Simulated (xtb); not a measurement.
xtb input (GFN2-xTB):

```bash
xtb mol.xyz --gfn 2 --sp --chrg -1 --uhf 0
```
mol.xyz:
```
2

Ca    -0.00000000    -0.00000000    -1.12308380
Cl     0.00000000     0.00000000     1.32127506
```

Output:

```
           -------------------------------------------------
          |                Calculation Setup                |
           -------------------------------------------------

           -------------------------------------------------
          |                 G F N 2 - x T B                 |
           -------------------------------------------------

        Reference                      10.1021/acs.jctc.8b01176
      * Hamiltonian:
        H0-scaling (s, p, d)           1.850000    2.230000    2.230000
        zeta-weighting                 0.500000
      * Dispersion:
        s8                             2.700000
        a1                             0.520000
        a2                             5.000000
        s9                             5.000000
      * Repulsion:
        kExp                           1.500000    1.000000
        rExp                           1.000000
      * Coulomb:
        alpha                          2.000000
        third order                    shell-resolved
        anisotropic                    true
        a3                             3.000000
        a5                             4.000000
        cn-shift                       1.200000
        cn-exp                         4.000000
        max-rad                        5.000000

          ...................................................
          :                      SETUP                      :
          :.................................................:
          :  # basis functions                  20          :
          :  # atomic orbitals                  18          :
          :  # shells                            6          :
          :  # electrons                        10          :
          :  max. iterations                   250          :
          :  Hamiltonian                  GFN2-xTB          :
          :  restarted?                      false          :
          :  GBSA solvation                  false          :
          :  PC potential                    false          :
          :  electronic temp.          300.0000000     K    :
          :  accuracy                    1.0000000          :
          :  -> integral cutoff          0.2500000E+02      :
          :  -> integral neglect         0.1000000E-07      :
          :  -> SCF convergence          0.1000000E-05 Eh   :
          :  -> wf. convergence          0.1000000E-03 e    :
          :  Broyden damping             0.4000000          :
          :  net charge                         -1          :
          :  unpaired electrons                  0          :
          ...................................................

 iter      E             dE          RMSdq      gap      omega  full diag
   1     -5.1597274 -0.515973E+01  0.104E+01    3.48       0.0  T
   2     -5.1642452 -0.451774E-02  0.854E+00    3.46       1.0  T
   3     -5.1653920 -0.114682E-02  0.571E+00    3.82       1.0  T
   4     -5.1658336 -0.441611E-03  0.309E+00    3.71       1.0  T
   5     -5.1660308 -0.197243E-03  0.165E+00    3.77       1.0  T
   6     -5.1660574 -0.265706E-04  0.172E-01    3.76       1.0  T
   7     -5.1660681 -0.106973E-04  0.212E-01    3.76       1.0  T
   8     -5.1660789 -0.108108E-04  0.596E-02    3.77       1.2  T
   9     -5.1660791 -0.208625E-06  0.167E-02    3.77       4.2  T
  10     -5.1660792 -0.216634E-07  0.242E-04    3.77     292.2  T
  11     -5.1660792 -0.206626E-10  0.435E-05    3.77    1625.9  T

   *** convergence criteria satisfied after 11 iterations ***

         #    Occupation            Energy/Eh            Energy/eV
      -------------------------------------------------------------
         1        2.0000           -0.7973292             -21.6964
         2        2.0000           -0.1903682              -5.1802
         3        2.0000           -0.1896629              -5.1610
         4        2.0000           -0.1896629              -5.1610
         5        2.0000            0.0528805               1.4390 (HOMO)
         6                          0.1915453               5.2122 (LUMO)
         7                          0.1915453               5.2122
         8                          0.1921062               5.2275
         9                          0.1921062               5.2275
        10                          0.2180453               5.9333
       ...                                ...                  ...
        18                          0.6806576              18.5216
      -------------------------------------------------------------
                  HL-Gap            0.1386648 Eh            3.7733 eV
             Fermi-level            0.1222129 Eh            3.3256 eV

 SCC (total)                   0 d,  0 h,  0 min,  0.004 sec
 SCC setup                      ...        0 min,  0.000 sec (  4.701%)
 Dispersion                     ...        0 min,  0.000 sec (  0.852%)
 classical contributions        ...        0 min,  0.000 sec (  0.609%)
 integral evaluation            ...        0 min,  0.001 sec ( 16.318%)
 iterations                     ...        0 min,  0.002 sec ( 55.930%)
 molecular gradient             ...        0 min,  0.001 sec ( 15.334%)
 printout                       ...        0 min,  0.000 sec (  5.790%)

         :::::::::::::::::::::::::::::::::::::::::::::::::::::
         ::                     SUMMARY                     ::
         :::::::::::::::::::::::::::::::::::::::::::::::::::::
         :: total energy              -5.164218378923 Eh    ::
         :: gradient norm              0.032096319379 Eh/a0 ::
         :: HOMO-LUMO gap              3.773262374755 eV    ::
         ::.................................................::
         :: SCC energy                -5.166079150222 Eh    ::
         :: -> isotropic ES            0.157605689874 Eh    ::
         :: -> anisotropic ES         -0.015940526268 Eh    ::
         :: -> anisotropic XC         -0.004684696085 Eh    ::
         :: -> dispersion             -0.001242015225 Eh    ::
         :: repulsion energy           0.001860771298 Eh    ::
         :: add. restraining           0.000000000000 Eh    ::
         :: total charge              -1.000000000000 e     ::
         :::::::::::::::::::::::::::::::::::::::::::::::::::::

           -------------------------------------------------
          |                Property Printout                |
           -------------------------------------------------

    * Orbital Energies and Occupations

         #    Occupation            Energy/Eh            Energy/eV
      -------------------------------------------------------------
         1        2.0000           -0.7973292             -21.6964
         2        2.0000           -0.1903682              -5.1802
         3        2.0000           -0.1896629              -5.1610
         4        2.0000           -0.1896629              -5.1610
         5        2.0000            0.0528805               1.4390 (HOMO)
         6                          0.1915453               5.2122 (LUMO)
         7                          0.1915453               5.2122
         8                          0.1921062               5.2275
         9                          0.1921062               5.2275
        10                          0.2180453               5.9333
        11                          0.2494726               6.7885
        12                          0.2494726               6.7885
        13                          0.3254665               8.8564
        14                          0.3254665               8.8564
        15                          0.3267580               8.8915
        16                          0.3268509               8.8941
       ...                                ...                  ...
Note: The following floating-point exceptions are signalling: IEEE_UNDERFLOW_FLAG IEEE_DENORMAL
normal termination of xtb
        18                          0.6806576              18.5216
      -------------------------------------------------------------
                  HL-Gap            0.1386648 Eh            3.7733 eV
             Fermi-level            0.1222129 Eh            3.3256 eV

     #   Z          covCN         q      C6AA      α(0)
     1  20 Ca       0.695    -0.102  1406.358   150.616
     2  17 Cl       0.695    -0.898   130.895    17.498

 Mol. C6AA /au·bohr⁶  :       2138.589346
 Mol. C8AA /au·bohr⁸  :     264330.804959
 Mol. α(0) /au        :        168.114084

Wiberg/Mayer (AO) data.
largest (>0.10) Wiberg bond orders for each atom

 ---------------------------------------------------------------------------
     #   Z sym  total        # sym  WBO       # sym  WBO       # sym  WBO
 ---------------------------------------------------------------------------
     1  20 Ca   0.204 --     2 Cl   0.204
     2  17 Cl   0.204 --     1 Ca   0.204
 ---------------------------------------------------------------------------

molecular dipole:
                 x           y           z       tot (Debye)
 q only:        0.000       0.000      -2.027
   full:       -0.000       0.000      -0.556       1.413
molecular quadrupole (traceless):
                xx          xy          yy          xz          yz          zz
 q only:        3.029       0.000       3.029       0.000       0.000      -6.058
  q+dip:        5.792       0.000       5.792      -0.000       0.000     -11.584
   full:        5.465      -0.000       5.465      -0.000       0.000     -10.929

           -------------------------------------------------
          | TOTAL ENERGY               -5.164218378923 Eh   |
          | GRADIENT NORM               0.032096319379 Eh/α |
          | HOMO-LUMO GAP               3.773262374755 eV   |
           -------------------------------------------------

------------------------------------------------------------------------
------------------------------------------------------------------------
 total:
 SCF:
```

This state (charge -1, singlet) is run at the relaxed geometry of the species with charge 0 and multiplicity 2.
